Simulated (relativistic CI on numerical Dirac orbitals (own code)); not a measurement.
## Cf⁶⁰⁺: q coefficients and field-shift factors

Calculated at this level of theory: Dirac-Coulomb-Breit CI, KLI orbitals optimised for each configuration, derivatives by finite differences, unscaled Slater integrals, QED left out (own radial code, finite nucleus).

Configuration list (outside the closed core [Ar] 3d10): 4s²4p⁶4d², 4s²4p⁶4d4f, 4s²4p⁵4d³, 4s4p⁶4d²4f, 4s²4p⁶4f5s, 4s²4p⁶4f², 4s4p⁶4f³, 4p⁶4d⁴, 4p⁵4d⁵. Double excitations out of closed p, d and f shells are left out; levels of such configurations are missing from the list, as are those of other unlisted configurations, and high levels can miss mixing partners.

With x = (α/α₀)² − 1 an excitation energy changes as ω = ω₀ + qx; K = 2q/ω₀ is the relative enhancement. Terms are leading LS components, so labels can repeat. The field-shift factor is F = δν/δ⟨r²⟩ for the transition from the lowest level.

Lowest level 4s²4p⁶4d² ³F2.

| Level | ω₀ (cm⁻¹) | q (cm⁻¹) | K | F (GHz/fm²) |
| --- | --- | --- | --- | --- |
| 4s²4p⁶4d² ³P0 | 108335 | 8737 | 0.161 | 1.92 |
| 4s²4p⁶4d² ³F3 | 648725 | 692300 | 2.13 | 74.3 |
| 4s²4p⁶4d² ³P2 | 696825 | 692300 | 1.99 | 75.6 |
| 4s²4p⁶4d² ³P1 | 716344 | 695500 | 1.94 | 76.4 |
| 4s²4p⁶4d² ¹G4 | 718835 | 693400 | 1.93 | 76.3 |
| 4s²4p⁶4d² ³F4 | 1336565 | 1.384e+06 | 2.07 | 150 |
| 4s²4p⁶4d² ¹D2 | 1374914 | 1.388e+06 | 2.02 | 151 |
| 4s²4p⁶4d² ¹S0 | 1480887 | 1.386e+06 | 1.87 | 151 |
| 4s²4p⁵4d³ ³D°2 | 2013508 | 171300 | 0.17 | 86.9 |
| 4s²4p⁵4d³ ⁵D°1 | 2047722 | 186500 | 0.182 | 92 |
| 4s²4p⁵4d³ ³P°0 | 2058112 | 170200 | 0.165 | 93.2 |
| 4s²4p⁵4d³ ³F°3 | 2072919 | 169000 | 0.163 | 85.2 |
| 4s²4p⁵4d³ ⁵F°3 | 2606533 | 856400 | 0.657 | 158 |
| 4s²4p⁵4d³ ⁵S°2 | 2638716 | 859100 | 0.651 | 159 |
| 4s²4p⁵4d³ ⁵G°4 | 2641528 | 857600 | 0.649 | 157 |
| 4s²4p⁵4d³ ⁵D°2 | 2669830 | 867000 | 0.65 | 165 |
| 4s²4p⁵4d³ ⁵D°1 | 2674440 | 859100 | 0.642 | 163 |
| 4s²4p⁵4d³ ³G°5 | 2686683 | 856800 | 0.638 | 156 |
| 4s²4p⁵4d³ ⁵D°0 | 2688498 | 858200 | 0.638 | 163 |
| 4s²4p⁵4d³ ³G°3 | 2691392 | 859500 | 0.639 | 164 |
| 4s²4p⁵4d³ ³F°4 | 2691525 | 854200 | 0.635 | 164 |
| 4s²4p⁵4d³ ³H°6 | 2692845 | 848900 | 0.631 | 153 |
| 4s²4p⁵4d³ ³G°4 | 2732864 | 856000 | 0.626 | 162 |

At this charge energies of transitions that change n are usually good to better than 1 %, and those within a shell (Δn = 0) to a few per cent.
